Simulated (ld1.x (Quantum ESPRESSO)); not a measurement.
americium (Am): variants of one TM semilocal potential

Base potential:

- Element: americium
- Generator: ld1.x (Quantum ESPRESSO) 7.5
- Type: norm-conserving Troullier–Martins (semilocal form)
- Functional: PBE
- Relativity: scalar-relativistic
- Frozen core: [Xe] 4f14 5d10
- Valence charge: 17
- Reference configuration: 5f7 6s2 6p6 6d0 7s0 7p0 (charge +2)
- Partial waves: 6s (bound): rc 2.20 bohr; 6d (bound, empty): rc 3.60 bohr; 5f (bound): rc 1.75 bohr; 6p (bound): rc 2.85 bohr
- Local potential: the p channel
- Core correction: none

All-electron outer shells of the reference configuration (PBE, scalar-relativistic, ld1.x):

```
shell  level (eV)  outermost node (bohr)  outermost maximum (bohr)
   5p     -246.24                   0.39                      0.67
   5d     -124.67                   0.41                      0.75
   6s      -64.49                   0.73                      1.26
   6p      -36.48                   0.83                      1.52
   5f      -16.05                   0.41                      0.96
   7s      -14.80                   1.64                      3.11
   6d      -13.16                   1.00                      2.24
   7p       -9.77                   2.07                      4.04
```

Cutoffs, loose and tight: the cutoffs (Ry, on a coarse ladder) from which the occupation-weighted sum of valence levels, in a spherical-Bessel basis at the reference potential, stays within 10 and 1 mRy of its value at 400 Ry. They do not see the model core or the augmentation charge, which bear on the density cutoff. Test errors are all-electron minus pseudo excitation energies from the reference, over the configurations 5f7 6s2 6p6 6d0 7s2 7p0; 5f7 6s2 6p6 6d0 7s1 7p0; 5f6 6s2 6p6 6d0 7s0 7p0; 5f5 6s2 6p6 6d0 7s0 7p0; 5f7 6s2 6p6 6d0.5 7s1.5 7p0; 5f7 6s2 6p6 6d1 7s1 7p0; 5f8 6s2 6p6 6d0 7s0 7p0. A dash means not determined; rows that change the core or the reference have their own tests. The largest error is taken over the tests solved by every variant that gives reliable tests at all: 5f5 6s2 6p6 6d0 7s0 7p0; 5f6 6s2 6p6 6d0 7s0 7p0; 5f7 6s2 6p6 6d0 7s1 7p0; 5f8 6s2 6p6 6d0 7s0 7p0.

A true bound ghost makes a file unfit for plane-wave use even where its test errors are small: the radial tests pick states by their node count and pass the ghost by. Where a test does run into it, the solver fails or the error is huge.

A semilocal file is local in each channel, so a ghost entry of none says nothing of the separable form that plane-wave codes build from it.

```tsv
change	outcome	cutoff, loose	cutoff, tight	bound ghosts	largest test error (meV)
base	generated	100 Ry	120 Ry	p (extra level of the local part)	+1711
wave 6s (bound): rc 2.20 bohr becomes 6s (bound): rc 1.48 bohr	generated	100 Ry	120 Ry	p (extra level of the local part)	+535
wave 6s (bound): rc 2.20 bohr becomes 6s (bound): rc 2.60 bohr	generated	100 Ry	120 Ry	p (extra level of the local part)	+3662
wave 6s (bound): rc 2.20 bohr becomes 6s (bound): rc 2.92 bohr	generated	100 Ry	120 Ry	s, p (extra level of the local part)	-5019
wave 6s (bound): rc 2.20 bohr becomes 6s (bound): rc 3.22 bohr	generated	100 Ry	120 Ry	s, p (extra level of the local part)	-4962
```

What comes out with this change to the base: wave 6s (bound): rc 2.20 bohr becomes 6s (bound): rc 1.94 bohr?

outcome: generated; cutoff, loose: 100 Ry; cutoff, tight: 120 Ry; bound ghosts: p (extra level of the local part); largest test error (meV): +696.

What comes out with this change to the base: wave 6s (bound): rc 2.20 bohr becomes 6s (bound): rc 2.16 bohr?

outcome: generated; cutoff, loose: 100 Ry; cutoff, tight: 120 Ry; bound ghosts: p (extra level of the local part); largest test error (meV): +1453.

Reading the sweep of the s radius (base included, trends over the rows without a ghost): Bound ghosts are found at 1.48, 1.94, 2.16, 2.2, 2.6, 2.92, 3.22 bohr. Every judged row has one, so this setting neither creates nor removes them.

Timing: 7 timed runs behind this took 2.2 to 6.2 s of wall time each (median 4.2 s), on one thread (processor not recorded).
